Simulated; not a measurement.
Cost and result for the atomization energy of `[CH3][Ge]([OH])([OH])[Cl]` (10 atoms, 9 bonds).

Cartesian coordinates in Å:
```
C 1.122 -0.715 0.748
Ge -0.213 0.198 -0.286
O -1.120 -1.005 -1.193
O -1.352 1.142 0.681
Cl 0.675 1.619 -1.656
H 1.725 -1.339 0.089
H 1.760 0.011 1.249
H 0.627 -1.342 1.490
H -1.915 -0.647 -1.597
H -1.310 2.079 0.475
```

The species carries charge 0 and has multiplicity 1. Correlated methods include outer-core shells of Ge, which these sets cover unevenly. Scalar relativity is left out up to krypton. The geometry is a stationary point of PBE0-D4/def2-TZVP. It is one conformer, not always the lowest. Program: an electronic-structure code. Hardware: A = 2 threads of an AMD EPYC 7R13 on a shared host; B = 2 threads of an AMD EPYC 7R13 on a shared host and a share of an NVIDIA H100 80 GB. Times are those of one run each, without the atoms' runs, and a repeat can differ threefold. Electronic energies, without spin–orbit coupling; frozen cores. CCSD(T)/CBS adds CCSD(T) − MP2 in def2-TZVPP to the MP2 limit, and its time is that of the two runs behind it. T1 = 0.011. With those shells the extrapolation isn't a true limit. B3LYP takes the VWN-RPA correlation (the form of Gaussian; ORCA's B3LYP/G).

CCSD(T)/CBS is a level of theory with its own doubt, some kJ/mol a heavy atom from the limit and from the frozen cores, so smaller differences don't rank the functionals.

| level | functions | wall time | atomization (kcal/mol) | difference from CCSD(T)/CBS | per bond |
| --- | --- | --- | --- | --- | --- |
| PBE-D4/def2-TZVPP (with forces) [A] | 253 | 3.5 s | 879.9 | 7.6 | 0.8 |
| PBE0-D4/def2-TZVPP [A] | 253 | 5 s | 861.5 | -10.8 | -1.2 |
| MP2/def2-QZVPP [B] | 480 | 6 s | 884.1 | 11.8 | 1.3 |
| r2SCAN-D4/def2-TZVPP (with forces) [A] | 253 | 7 s | 870.0 | -2.3 | -0.3 |
| B3LYP-D4/def2-TZVPP (with forces) [A] | 253 | 8 s | 858.8 | -13.5 | -1.5 |
| B2PLYP/def2-TZVPP [A] | 253 | 9 s | 855.5 | -16.8 | -1.9 |
| ωB97X-V/def2-TZVPP [A] | 253 | 12 s | 869.3 | -3.0 | -0.3 |
| CCSD(T)/def2-TZVPP [B] | 253 | 13 s | 849.9 | -22.4 | -2.5 |
| ωB97M-V/def2-TZVPP (with forces) [A] | 253 | 17 s | 866.9 | -5.4 | -0.6 |
| CCSD(T)/CBS(def2) | – | 19 s | 872.3 | 0.0 | 0.0 |

From PBE to PBE0 (25 % exact exchange), in def2-TZVPP and without D4, the atomization energy moves by −17.7 kcal/mol: exact exchange takes away binding that semilocal exchange gives to molecules. In def2-TZVPP, CCSD(T) changes the Hartree–Fock value by +236.8 kcal/mol (the triples alone add +14.7 kcal/mol) and MP2 changes it by +257.9 kcal/mol; breaking electron pairs costs correlation energy, which Hartree–Fock lacks. The D4 term adds +8.6 kcal/mol with B3LYP and +4.5 kcal/mol with PBE0; it sums over pairs of atoms, weighted by their polarisabilities, and B3LYP, whose exchange is more repulsive, gets the larger term.

For some Ge, Se and Sn compounds the MP2-based and the directly extrapolated limit differ by 10 to 25 kJ/mol.
